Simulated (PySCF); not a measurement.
Unrelated species, one level of theory. Computed with TDDFT CAM-B3LYP/def2-SVPD, vertical, gas phase, core orbitals frozen in the response (PySCF 2.14.0, density-fitted response routines). Geometries: PBE0-D3(BJ)/def2-SVP; one conformer of each isolated species. Triplets are in the Tamm–Dancoff approximation.

Question: Rank by computed lowest singlet excitation energy, lowest first.
A. `[SiH3]P[SiH2]C1CCC1`
B. `c1csc(-c2ccsc2)c1`
C. `c1ccccc1CSC`
D. `CC#C[SiH2]N`
E. `FC(F)=C=S`
F. `Sc1c(CC)cccc1`
G. `C/C(F)=C(/C)C(=O)Cl`
H. `CSC1=CC=CC12CC2`

Answer: E (1.35 eV), H (4.34 eV), B (4.51 eV), G (4.72 eV), F (5.00 eV), C (5.27 eV), D (5.80 eV), A (6.08 eV).

```
             SMILES  S1 (eV)  HOMO (eV)  T1 (eV)  α (au)  first f ≥ 0.01 (nm)    S1 mainly
          FC(F)=C=S     1.35      -7.96     0.91    48.2                  189   H→L (100%)
    CSC1=CC=CC12CC2     4.34      -6.71        –   112.5                  286    H→L (98%)
  c1csc(-c2ccsc2)c1     4.51      -7.24     2.93   131.1                  275    H→L (95%)
C/C(F)=C(/C)C(=O)Cl     4.72      -9.12     3.34    80.9                  228  H-1→L (90%)
        CCc1ccccc1S     5.00      -7.50        –   114.4                  248    H→L (55%)
        CSCc1ccccc1     5.27      -7.66     3.99   113.0                  235    H→L (60%)
        CC#C[SiH2]N     5.80      -8.75     4.87    72.3                  205  H-1→L (54%)
[SiH3]P[SiH2]C1CCC1     6.08      -8.45     5.42   129.3                  193    H→L (71%)
```

H and L stand for HOMO and LUMO; a dash means that no computed state gives the value.

Mean S1 by what the SMILES shows (count): an aromatic ring 4.93 eV (3); a double or triple bond but no aromatic ring 4.05 eV (4).

- `FC(F)=C=S`: Löwdin shares by element: HOMO sulfur 43%, carbon 42%, fluorine 8% or more; LUMO carbon 47%, sulfur 44%, fluorine 4% or more.
- `CSC1=CC=CC12CC2`: Löwdin shares by element: HOMO carbon 50% or more, sulfur 28% (atoms not listed hold the other 22%); LUMO carbon 63% or more (atoms not listed hold the other 37%).
- `c1csc(-c2ccsc2)c1`: Löwdin shares by element: HOMO carbon 55% or more (atoms not listed hold the other 45%); LUMO carbon 29% or more, sulfur 24% (atoms not listed hold the other 47%).
- `C/C(F)=C(/C)C(=O)Cl`: Löwdin shares by element: HOMO carbon 54% or more, fluorine 10%, oxygen 9% (atoms not listed hold the other 28%); LUMO carbon 58% or more, oxygen 19% (atoms not listed hold the other 23%).
- `CCc1ccccc1S`: Löwdin shares by element: HOMO sulfur 38%, carbon 38% or more (atoms not listed hold the other 24%); LUMO carbon 64% or more (atoms not listed hold the other 36%).
- `CSCc1ccccc1`: Löwdin shares by element: HOMO sulfur 65%, carbon 16% or more (atoms not listed hold the other 19%); LUMO carbon 62% or more (atoms not listed hold the other 38%).
- `CC#C[SiH2]N`: Löwdin shares by element: HOMO carbon 52%, nitrogen 35%; LUMO silicon 29%, carbon 25% or more, nitrogen 12% (atoms not listed hold the other 34%).
- `[SiH3]P[SiH2]C1CCC1`: Löwdin shares by element: HOMO phosphorus 62%, silicon 22%, hydrogen 5% or more; LUMO silicon 36%, phosphorus 19%, hydrogen 10% or more (atoms not listed hold the other 36%).

Timing: 8 timed runs behind this (TDDFT CAM-B3LYP/def2-SVPD; inputs of 5 to 20 atoms) took 21 s to 12 min of wall time each (median 4.2 min), on one thread of Intel Xeon at 2.5 GHz (where recorded). Some hosts were shared with other jobs.
